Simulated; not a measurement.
The numbers below are computed, except where a source is named.
Tl10+, configuration [Xe] 4f14 5d3 (the NIST ground configuration). Code: a radial shooting solver on a logarithmic mesh with Libxc functionals. Model: scalar-relativistic Kohn-Sham, r2SCAN, spin-polarised, spherical densities, finite nucleus; open shells are filled with parallel spins first (spin-orbit coupling, left out, can overturn this in heavy ions); meta-GGA in the generalised Kohn-Sham scheme; Fermi nuclear charge, rms radius 5.4759 fm.

Local quantities along the radius. ELF = 1/(1 + alpha^2) is the electron localisation function; alpha = (tau - tau_W)/tau_unif compares the Pauli kinetic energy density with that of the uniform gas (summed over spins); -r V(r) is the screened charge that the Kohn-Sham potential of spin up presents (atomic units). tau is taken from the large components.

r (bohr)     ELF    alpha  -r V(r)
0.0009349  1.000  0.02224    80.58
0.001237   0.999  0.02411    80.42
0.001624   0.999  0.02687    80.21
0.002131   0.999  0.03107    79.95
0.00282    0.999  0.03787    79.59
0.003701   0.998  0.04865    79.14
0.004858   0.996  0.06718    78.55
0.006428   0.990   0.1027    77.78
0.008437   0.971   0.1727    76.83
0.01107    0.905   0.3241    75.64
0.01465    0.694   0.6644    74.04
0.01923    0.411    1.196    72.06
0.02525    0.341    1.389    69.84
0.0334     0.531   0.9407    67.03
0.04384    0.723   0.6189    63.79
0.05755    0.699   0.6566    59.92
0.07614    0.429    1.153    55.26
0.09995    0.383    1.269    50.27
0.1312     0.655   0.7251    45.08
0.1736     0.667   0.7064    39.17
0.2278     0.311    1.487    33.21
0.2991     0.470    1.061    27.68
0.3925     0.716   0.6297    22.51
0.5194     0.552   0.9008    17.95
0.6817     0.334    1.411    14.86
0.8948     0.587   0.8380    12.98
1.184      0.662   0.7144    11.78
1.554      0.328    1.432    10.78
2.04       0.036    5.179    10.37
2.699      0.001    36.60    10.15
3.543      0.000    588.3    10.03

On this mesh the ELF has minima near r = 0.025, 0.087, 0.26, 0.68 bohr, which separate the shells, and maxima near 0.050 (0.74), 0.15 (0.72), 0.39 (0.72), 1.0 (0.68).

Self-consistent cycle (total energy in hartree, residual of the potential): 1: -20113.92552, 4e+01; 2: -20185.97654, 2e+01; 3: -20213.85654, 2e+00; 4: -20214.52432, 2e+00; 5: -20214.70710, 5e-02; 6: -20214.72526, 1e-02; 7: -20214.72647, 4e-03; 8: -20214.72648, 5e-04; 9: -20214.72648, 4e-05; 10: -20214.72648, 5e-06.

Cost: the calculation behind this needed 0.3 s on one thread (processor not recorded).
